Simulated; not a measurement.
Process, species as SMILES: CC1=C[CH]1 -> C1[C@]2C[C@H]12
Each molecule is optimised on its own at B3LYP-D3(BJ)/def2-TZVP.

Property: isomerisation energy (enthalpy at 298 K, with B3LYP-D3(BJ) rigid-rotor harmonic-oscillator terms), in kcal/mol. Cores are frozen in the correlated levels unless marked. UHF or UKS for open shells. Spin-orbit coupling is left out. No relativistic terms. CBS marks a two-point X^-3 extrapolation of the correlation energy; Hartree-Fock from the larger set. [CCSD(T)-MP2]/basis is that difference in the basis named.

```json
[
 {"level": "BLYP-D3(BJ)/def2-TZVPD", "program": "unnamed code + dftd3", "isomerisation energy (kcal/mol)": "14.7"},
 {"level": "B3LYP-D3(BJ)/def2-TZVPD", "program": "unnamed code + dftd3", "isomerisation energy (kcal/mol)": "13.9"},
 {"level": "PBE0-D3(BJ)/def2-TZVP", "program": "unnamed code + dftd3", "isomerisation energy (kcal/mol)": "9.0"},
 {"level": "B2GP-PLYP/def2-TZVPD", "program": "unnamed code", "isomerisation energy (kcal/mol)": "12.3"}
]
```

### Question
Predict the RI-MP2/CBS(cc-pVTZ,cc-pVQZ)+[CCSD(T)-MP2]/cc-pVTZ result.

### Answer
10.2 kcal/mol, so B2GP-PLYP/def2-TZVPD differs from it by 2.1 kcal/mol.
